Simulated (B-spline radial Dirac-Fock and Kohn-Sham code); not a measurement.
# EELS cross sections of the Cm M1 (3s) edge

System: atomic curium, configuration [Rn] 5f7 6d1 7s2. Level of theory: the first Born approximation with generalised oscillator strengths from a Dirac-Hartree-Slater potential (longitudinal and transverse terms; continuum final states only, so no white lines or fine structure); an atomic code on a B-spline grid. The edge is taken at 6337.0 eV (tabulated value).

The run's input, task.json:

```json
{"items": [{
  "Z": 96,
  "q": 0,
  "cfg": [[1, 0, 2], [2, 0, 2], [2, 1, 6], [3, 0, 2], [3, 1, 6], [3, 2, 10], [4, 0, 2], [4, 1, 6], [4, 2, 10], [4, 3, 14], [5, 0, 2], [5, 1, 6], [5, 2, 10], [5, 3, 7], [6, 0, 2], [6, 1, 6], [6, 2, 1], [7, 0, 2]],
  "A": 247,
  "rrms": 5.8153,
  "do": "eels",
  "beams": [[60, 5], [60, 20], [60, 50], [60, 100], [80, 5], [80, 10], [100, 5], [100, 20], [100, 50], [120, 100], [300, 5], [300, 10], [300, 20], [300, 100]],
  "edges": {"M1": 6337.0}
}]}
```

Run with: `python xray2_run.py task.json out`

Partial cross sections σ(β, Δ) in barn, integrated over a window Δ above the edge and up to the collection semi-angle β, for parallel illumination:

```
E₀ (kV)  β (mrad)  Δ = 25 eV  Δ = 50 eV  Δ = 100 eV  Δ = 200 eV  Δ = 300 eV
     60         5    0.00366    0.00725      0.0142      0.0276      0.0400
     60        20     0.0560      0.111       0.218       0.422       0.614
     60        50      0.286      0.568        1.12        2.17        3.17
     60       100      0.757       1.51        2.99        5.84        8.53
     80         5    0.00500    0.00990      0.0195      0.0376      0.0547
     80        10     0.0197     0.0390      0.0766       0.148       0.215
    100         5    0.00638     0.0126      0.0248      0.0480      0.0697
    100        20     0.0917      0.182       0.357       0.692        1.01
    100        50      0.381      0.757        1.49        2.91        4.24
    120       100      0.830       1.67        3.31        6.49        9.52
    300         5     0.0237     0.0470      0.0922       0.178       0.259
    300        10          ?          ?           ?           ?           ?
    300        20      0.228      0.452       0.892        1.74        2.54
    300       100      0.835       1.72        3.46        6.83        10.1
```

Question: Give the row for 300 kV and 10 mrad.

Answer: 0.0862 b for 25 eV, 0.171 b for 50 eV, 0.336 b for 100 eV, 0.651 b for 200 eV, 0.948 b for 300 eV.

Values without a named source are computed, but for edge energies of neutral atoms, which are taken from tables.
